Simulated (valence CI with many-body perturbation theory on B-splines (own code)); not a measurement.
Values are calculated unless marked as measured or tabulated.
# From CI to CI+MBPT in Fm69+

Level of theory: configuration interaction combined with many-body perturbation theory (CI+MBPT): three valence electrons over a frozen Dirac-Fock core [Ar] 3d10, radial functions for each j: 11 s, 11 p, 9 d, 7 f, 5 g, 2 h, 1 i, with the one-electron correlation potential Σ1 (screened to all orders), the two-electron term Σ2, the three-electron term Σ3, Breit, model QED; selected single and double excitations, second order for the rest (own B-spline code, finite nucleus).

The last digits are not significant, and no measured levels were compared; by estimate large intervals hold to a few tenths of a per cent, small ones and those within an open d or f shell to about a per cent.

Each rung adds one term. CI alone is the Dirac-Coulomb CI over the frozen core; QED comes last and gives the full result, which names the levels. Energies are above (4s^2 4p1/2) J=1/2 on the same rung, in eV.

Levels are named by their leading jj configuration (3d3/2^4 stands for four electrons in 3d with j = 3/2), which in mixed levels can hold well under half, so a name can repeat and another be missing. Letters in brackets count levels of one name in rising energy.

| Level | CI alone | Σ1 | Σ2 | Σ3 | Breit | QED | Full |
| --- | --- | --- | --- | --- | --- | --- | --- |
| (4s 4p1/2^2) J=1/2 | 173.7 | -0.23 | -0.06 | +0.01 | +3.84 | -4.15 | 173.1 |
| (4s^2 4p3/2) J=3/2 | 505.1 | +0.63 | +0.27 | 0.00 | -5.37 | +0.13 | 500.8 |
| (4s 4p1/2 4p3/2) J=3/2 [a] | 655.8 | +0.39 | +0.84 | +0.03 | -1.61 | -3.98 | 651.5 |
| (4s 4p1/2 4p3/2) J=5/2 | 670.1 | +0.40 | +0.48 | +0.02 | -1.88 | -3.97 | 665.2 |
| (4s 4p1/2 4p3/2) J=3/2 [b] | 688.1 | +0.39 | -0.10 | +0.01 | -1.88 | -3.86 | 682.7 |
| (4s 4p1/2 4p3/2) J=1/2 | 691.1 | +0.40 | -0.53 | +0.01 | -1.61 | -3.99 | 685.4 |
| (4s^2 4d3/2) J=3/2 | 768.1 | +0.23 | -0.81 | 0.00 | -5.74 | -1.17 | 760.6 |
| (4p1/2^2 4p3/2) J=3/2 | 860.8 | +0.16 | -0.30 | +0.02 | +1.89 | -7.94 | 854.6 |
| (4s^2 4d5/2) J=5/2 | 864.8 | +0.45 | -0.55 | +0.01 | -7.49 | -0.83 | 856.4 |
| (4s 4p1/2 4d3/2) J=3/2 [a] | 904.7 | -0.02 | +0.60 | +0.03 | -2.04 | -5.19 | 898.1 |
| (4s 4p1/2 4d3/2) J=5/2 | 918.4 | -0.02 | +0.31 | +0.03 | -2.34 | -5.14 | 911.2 |
| (4s 4p1/2 4d3/2) J=1/2 | 939.1 | -0.02 | -0.72 | +0.01 | -2.05 | -5.14 | 931.2 |
| (4s 4p1/2 4d3/2) J=3/2 [b] | 943.3 | -0.01 | -0.76 | 0.00 | -2.05 | -5.22 | 935.2 |
| (4s 4p1/2 4d5/2) J=5/2 [a] | 1017.3 | +0.22 | +0.02 | +0.02 | -3.73 | -4.92 | 1008.9 |
| (4s 4p1/2 4d5/2) J=7/2 | 1028.6 | +0.22 | -0.22 | +0.03 | -4.10 | -4.88 | 1019.6 |
| (4s 4p1/2 4d5/2) J=5/2 [b] | 1037.5 | +0.22 | -0.36 | 0.00 | -3.84 | -4.92 | 1028.6 |
| (4s 4p1/2 4d5/2) J=3/2 | 1039.9 | +0.22 | -0.64 | +0.01 | -3.57 | -4.98 | 1030.9 |
| (4p1/2^2 4d3/2) J=3/2 | 1104.2 | -0.25 | -0.24 | +0.02 | +1.74 | -9.26 | 1096.2 |
| (4s^2 4f5/2) J=5/2 | 1128.7 | +0.37 | -0.52 | -0.03 | -8.34 | -1.07 | 1119.1 |
| (4s^2 4f7/2) J=7/2 | 1161.1 | +0.54 | -0.57 | -0.04 | -9.39 | -0.98 | 1150.7 |
| (4s 4p3/2^2) J=5/2 | 1168.6 | +1.03 | +0.82 | +0.02 | -7.12 | -3.84 | 1159.5 |
| (4s 4p3/2^2) J=1/2 | 1194.9 | +1.03 | +0.22 | 0.00 | -6.89 | -3.84 | 1185.5 |
| (4s 4p3/2^2) J=3/2 | 1200.2 | +1.03 | -0.37 | 0.00 | -7.03 | -3.84 | 1190.0 |
| (4p1/2^2 4d5/2) J=5/2 | 1214.8 | 0.00 | -0.73 | +0.03 | -0.11 | -8.96 | 1205.0 |
| (4s 4p1/2 4f5/2) J=5/2 [a] | 1279.8 | +0.13 | +0.01 | -0.03 | -4.58 | -5.17 | 1270.2 |
| (4s 4p1/2 4f5/2) J=7/2 | 1291.5 | +0.14 | -0.33 | -0.01 | -4.87 | -5.17 | 1281.3 |
| (4s 4p1/2 4f5/2) J=5/2 [b] | 1298.4 | +0.14 | -0.37 | -0.06 | -4.60 | -5.17 | 1288.3 |
| (4s 4p1/2 4f5/2) J=3/2 | 1299.1 | +0.13 | -0.52 | -0.02 | -4.46 | -5.17 | 1289.0 |
| (4s 4p1/2 4f7/2) J=7/2 [a] | 1314.6 | +0.31 | +0.05 | -0.05 | -5.62 | -5.06 | 1304.2 |
| (4s 4p1/2 4f7/2) J=9/2 | 1326.6 | +0.31 | -0.32 | -0.02 | -6.00 | -5.06 | 1315.5 |
| (4s 4p1/2 4f7/2) J=7/2 [b] | 1330.2 | +0.31 | -0.33 | -0.08 | -5.77 | -5.07 | 1319.3 |

The middle columns are the shifts that each term adds.

How does the ionisation energy move along the ladder, and which term matters most?

CI alone 5525.8, + Σ1 5528.2, + Σ2 5528.5, + Σ3 5528.4, + Breit 5518.0, + QED 5517.2 eV. The largest step is Breit, -10.4 eV. NIST lists 5510 ± 50 eV (theoretical).

The run behind this took 2 min (wall time) on one thread of Arm Neoverse V1. The host was shared with other jobs, which can slow a run.
